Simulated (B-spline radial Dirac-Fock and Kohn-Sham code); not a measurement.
## Dispersion corrections for Hg to Fm

Model: the dispersion relation over Dirac-Hartree-Slater subshell photoionisation cross sections, with the Kissel-Pratt high-energy constant (isolated atom, no bound-bound lines or fine structure). Program: a radial B-spline solver. Values in electrons; * marks an element with an edge within 2 % of one of the energies, where the values are sensitive to the edge position.

| Z | element | f′ at 1253.6 eV | f″ at 1253.6 eV | f′ at 6403.9 eV | f″ at 6403.9 eV | f′ at 24209.8 eV | f″ at 24209.8 eV |
| --- | --- | --- | --- | --- | --- | --- | --- |
| 80 | Hg | -25.252 | 18.579 | -3.884 | 11.189 | -0.626 | 5.496 |
| 81 | Tl | -25.326 | 19.628 | -3.899 | 11.760 | -0.714 | 5.771 |
| 82 | Pb | -25.458 | 20.708 | -3.936 | 12.338 | -0.817 | 6.051 |
| 83 | Bi | -25.657 | 21.819 | -4.005 | 12.937 | -0.935 | 6.341 |
| 84 | Po | -25.855 | 23.070 | -4.080 | 13.589 | -1.070 | 6.645 |
| 85 | At | -26.084 | 24.397 | -4.181 | 14.253 | -1.224 | 6.956 |
| 86 | Rn | -26.349 | 25.814 | -4.316 | 14.909 | -1.403 | 7.273 |
| 87 | Fr | -26.795 | 27.142 | -4.496 | 15.576 | -1.613 | 7.598 |
| 88 | Ra | -27.353 | 28.514 | -4.758 | 16.232 | -1.857 | 7.926 |
| 89 | Ac* | -28.114 | 28.763 | -5.076 | 16.918 | -2.138 | 8.265 |
| 90 | Th | -28.887 | 29.737 | -5.410 | 17.649 | -2.460 | 8.614 |
| 91 | Pa | -29.496 | 31.704 | -5.716 | 18.427 | -2.827 | 8.974 |
| 92 | U* | -30.367 | 32.357 | -6.142 | 19.162 | -3.273 | 9.334 |
| 93 | Np | -31.038 | 34.005 | -6.605 | 19.931 | -3.822 | 9.705 |
| 94 | Pu | -31.924 | 35.735 | -7.130 | 20.732 | -4.535 | 10.085 |
| 95 | Am* | -33.093 | 37.242 | -7.810 | 21.527 | -5.661 | 10.469 |
| 96 | Cm* | -34.568 | 38.303 | -8.868 | 22.302 | -6.832 | 9.417 |
| 97 | Bk* | -37.416 | 40.814 | -9.343 | 22.272 | -7.811 | 6.896 |
| 98 | Cf* | -37.209 | 39.723 | -10.253 | 23.124 | -6.367 | 7.180 |
| 99 | Es | -38.050 | 42.054 | -10.321 | 22.687 | -5.996 | 7.484 |
| 100 | Fm | -39.224 | 43.813 | -10.573 | 23.618 | -5.949 | 7.782 |

Values without a named source are computed, but for edge energies of neutral atoms, which are taken from tables.
